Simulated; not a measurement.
The gradient vanishes at this geometry of C2H10Ge2 (drawn as [CH3][GeH]([CH3])[GeH3]) (point group Cs).

```xyz
14

C     -0.7284     1.6961     0.6283
Ge    -0.3242     0.1202    -0.4875
C     -1.2867    -1.4541     0.2105
Ge     2.0799    -0.3045    -0.5007
H     -1.8027     1.8844     0.6325
H     -0.2202     2.5803     0.2442
H     -0.4002     1.5226     1.6536
H     -0.7924     0.3954    -1.9370
H     -1.0902    -2.3304    -0.4068
H     -0.9659    -1.6667     1.2307
H     -2.3606    -1.2629     0.2147
H      2.8665     0.9043    -1.0470
H      2.4350    -1.5305    -1.3662
H      2.5856    -0.5818     0.9311
```
Charge 0, spin multiplicity 1.

Problem. Minimum or saddle, according to B3LYP (VWN5)-D3(BJ)/def2-TZVP, restricted as run?

Solution. Minimum. Harmonic wavenumbers (cm⁻¹): 73, 106, 126, 135, 144, 169, 259, 429, 448, 570, 592, 613, 653, 761, 790, 856, 861, 863, 886, 887, 1266, 1274, 1462, 1463, 1468, 1472, 2084, 2105, 2114, 2117, 3040, 3040, 3116, 3117, 3123, 3123. The finite-difference Hessian keeps the D3 coordination weights fixed.
